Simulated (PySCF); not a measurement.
An unknown is described by computed data only.

Elements present: C, H, N and O. Monoisotopic mass: 99.0684 u.

| Quantity | Value |
| --- | --- |
| 1H NMR | chemical shifts (computed TMS as zero) by class: 9.65 (1 H), 7.82 (1 H), 5.05 (1 H), 2.84 (6 H) ppm [GIAO B97-2/pcSseg-2] |
| Rotational structure | rotational constants A, B, C: 6.374, 1.353, 1.133 GHz [PBE0-D3(BJ)/def2-TZVP] |
| NMR, other nuclei | isotropic shieldings of nuclei other than C and H, by class: 165 (1 N), -202 (1 O) ppm [GIAO B97-2/pcSseg-2] |
| 13C NMR | chemical shifts (computed TMS as zero) by class: 189.6 (1 C), 155.5 (1 C), 102.0 (1 C), 42.3 (2 C) ppm [GIAO B97-2/pcSseg-2] |
| Dipole | 5.89 D [B97-2/pcSseg-2] |

Gas-phase values; electronic properties from PySCF, density fitting. Levels stand in brackets. One conformer (not necessarily the lowest) at the PBE0-D3(BJ)/def2-TZVP geometry, without solvent, vibrations or thermal averaging. NMR values are class means; diastereotopic atoms form classes of their own.

Q: Which formula fits the mass and the elements?

A: C5H9NO (calculated 99.0684). No other formula that holds each of these elements comes within 0.0003 u with a fitting electron parity and a possible valence count.

Q: Propose a structure and show how it fits.

A: Numbering: `[CH3:1][N:2]([CH3:3])/[CH:4]=[CH:5]/[CH:6]=[O:7]`. Its formula, C5H9NO, gives 2 degrees of unsaturation: 0 rings and 2 π bonds in the structure found. 5 carbons fall into 4 classes; from least to most shielded: aldehyde carbon [C6] (189.6 ppm), vinylic carbon bearing nitrogen [C4] (155.5 ppm), alkene CH carbon [C5] (102.0 ppm), N-methyl carbon [C1/C3] (42.3 ppm, 2 C, up to 9.2 ppm apart in this geometry). Hydrogen classes from least to most shielded: 1 H on an aldehyde carbon, C6 (9.65 ppm), 1 H on a vinylic carbon bearing nitrogen, C4 (7.82 ppm), 1 H on an alkene CH carbon, C5 (5.05 ppm), 6 H on 2 N-methyl carbons, C1/C3 (2.84 ppm, a mean of values up to 0.6 ppm apart in this geometry). The other shieldings belong to: 165 ppm, enamine nitrogen [N2]; -202 ppm, aldehyde oxygen [O7]. By its constants the optimised geometry is an asymmetric top. Structure: `CN(C)/C=C/C=O`. Computed isomers that give other values at the same levels: `C=CC(=O)N(C)C` (13C chemical shifts (computed TMS as zero) by class: 168.6 (1 C), 139.4 (1 C), 133.3 (1 C), 37.6 (1 C), 35.4 (1 C) ppm); `O=C1CCCCN1` (13C chemical shifts (computed TMS as zero) by class: 173.4 (1 C), 46.8 (1 C), 35.3 (1 C), 27.4 (1 C), 26.3 (1 C) ppm). The assignments are read from this structure; whether some other isomer fits the data as well wasn't checked.

The values belong to the conformer `[CH3:1][N:2]([CH3:3])/[CH:4]=[CH:5]/[CH:6]=[O:7]`: C1–N2–C4–C5 -2°, C4–C5–C6–O7 1°.

Wall times with 16 atoms in the input: B97-2/pcSseg-2 NMR shielding (3 runs), 67 to 99 s each; PBE0-D3(BJ)/def2-TZVP geometry optimisation, 8.3 min. They ran on one thread of Arm Neoverse V1. This isn't a like-for-like benchmark. The hosts were shared with other jobs, which can slow a run.
